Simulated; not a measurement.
Values are calculated unless marked as measured or tabulated.
Problem. These are the eigenvalues of the occupied orbitals of an atom or ion with whole-number occupations (hartree). Code: a radial shooting solver on a logarithmic mesh with Libxc functionals. Model: scalar-relativistic Kohn-Sham, BLYP, spin-polarised, spherical densities, finite nucleus; Fermi nuclear charge, rms radius of each element as measured or else 0.836 A^(1/3) + 0.57 fm.

1s up: -5940.820
1s down: -5940.819
2s up: -1173.010
2s down: -1173.008
2p up: -919.5766
2p down: -919.5750
3s up: -308.7750
3s down: -308.7744
3p up: -240.4115
3p down: -240.4109
3d up: -192.9817
3d down: -192.9806
4s up: -85.11383
4s down: -85.11230
4p up: -62.92047
4p down: -62.91900
4d up: -44.84575
4d down: -44.84401
4f up: -27.16918
4f down: -27.16759
5s up: -20.87890
5s down: -20.87549
5p up: -13.64450
5p down: -13.64149
5d up: -7.29353
5d down: -7.29025
6s up: -3.72218
6s down: -3.70467
6p up: -2.00085
6p down: -1.96594
5f up: -1.49975
5f down: -1.48974
7s up: -0.78308
6d up: -0.70599

Which element is it, and in what charge state? The configuration may be excited. Open shells, if any, are filled with parallel spins first.

Solution. Z = 105, dubnium, charge +2: Db2+ in [Rn] 5f14 6d2 7s1. The list shows which subshells hold electrons but not how many an open one holds; the 1s level, -5940.8 hartree, gives Z - s = 109.0 by -(Z - s)^2/2, which with screening and relativity narrows Z to a few neighbours, and the depths of the outer levels then fix element, charge and occupations together.

The run behind this needed 0.41 s (wall time) on one thread (processor not recorded).
